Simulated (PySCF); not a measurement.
Structure problem from calculated spectra and properties.

Elements present: C, H, N, P and S. Monoisotopic mass: 159.0272 u.

| Item | Value |
| --- | --- |
| NMR, other nuclei | isotropic shieldings of nuclei other than C and H, by class: 189 (1 N), 87 (1 P), 214 (1 S) ppm [GIAO PBE0/pcSseg-1] |
| Rotational structure | rotational constants A, B, C: 2.374, 0.846, 0.636 GHz [GFN2-xTB] |
| 1H NMR | chemical shifts (computed TMS as zero) by class: 6.30 (1 H), 2.98 (6 H), 2.85 (3 H) ppm [GIAO PBE0/pcSseg-1] |
| Dipole | 3.03 D [PBE0/pcSseg-1] |
| 13C NMR | chemical shifts (computed TMS as zero) by class: 175.5 (1 C), 173.2 (1 C), 117.0 (1 C), 43.7 (2 C), 21.1 (1 C) ppm [GIAO PBE0/pcSseg-1] |

Electronic properties: PySCF, gas phase, density fitting. Levels stand in brackets. Geometry: GFN2-xTB; no solvent, vibrations or thermal averaging. GFN2-xTB frequencies show an imaginary mode (45i cm⁻¹), so this geometry is no minimum at that level. NMR classes are plain means over equivalent atoms (diastereotopic ones count apart unless rotation or inversion swaps them), as if these changed places fast.

Question: Which formula fits the mass and the elements?

Answer: C6H10NPS (calculated 159.0272). No other formula that holds each of these elements comes within 0.0003 u with a fitting electron parity and a possible valence count.

Question: Give a SMILES that accounts for the data.

Answer: Numbering: `[CH3:1][c:2]1[p:3][cH:4][c:5]([N:6]([CH3:7])[CH3:8])[s:9]1`. 6 carbons fall into 5 classes; from least to most shielded: substituted aromatic carbon [C2] (175.5 ppm), aromatic carbon bearing nitrogen [C5] (173.2 ppm), aromatic CH carbon [C4] (117.0 ppm), N-methyl carbon [C7/C8] (43.7 ppm, 2 C), benzylic-type carbon [C1] (21.1 ppm). Hydrogen classes from least to most shielded: 1 H on an aromatic CH carbon, C4 (6.30 ppm), 6 H on 2 N-methyl carbons, C7/C8 (2.98 ppm, a mean of values up to 0.9 ppm apart in this geometry), 3 H on a benzylic-type carbon, C1 (2.85 ppm). The other shieldings belong to: 189 ppm, aniline-type nitrogen [N6]; 87 ppm, phosphorus bonded to 2 C [P3]; 214 ppm, thiophene-type sulfur [S9]. The optimised geometry has point group C1 and is an asymmetric top. Structure: `CC1=PC=C(N(C)C)S1`. Computed isomers that give other values at the same levels: `Cc1cpc(N(C)C)s1` (13C chemical shifts (computed TMS as zero) by class: 203.3 (1 C), 143.2 (1 C), 142.6 (1 C), 44.8 (2 C), 21.0 (1 C) ppm); `Cc1pcsc1N(C)C` (13C chemical shifts (computed TMS as zero) by class: 172.8 (1 C), 160.3 (1 C), 150.4 (1 C), 46.9 (2 C), 18.0 (1 C) ppm); `Cc1scpc1N(C)C` (13C chemical shifts (computed TMS as zero) by class: 181.4 (1 C), 163.6 (1 C), 148.1 (1 C), 49.0 (2 C), 16.1 (1 C) ppm). The assignments are read from this structure; whether some other isomer fits the data as well wasn't checked.

Shape of the structure used: `[CH3:1][c:2]1[p:3][cH:4][c:5]([N:6]([CH3:7])[CH3:8])[s:9]1`: C4–C5–N6–C7 178°.

Cost: 4 timed runs behind this (PBE0/pcSseg-1 NMR shielding; inputs of 19 atoms) needed 34 to 78 s of wall time each, on one thread of Arm Neoverse V1 or Arm Neoverse V2 (where recorded). Some hosts were shared with other jobs.
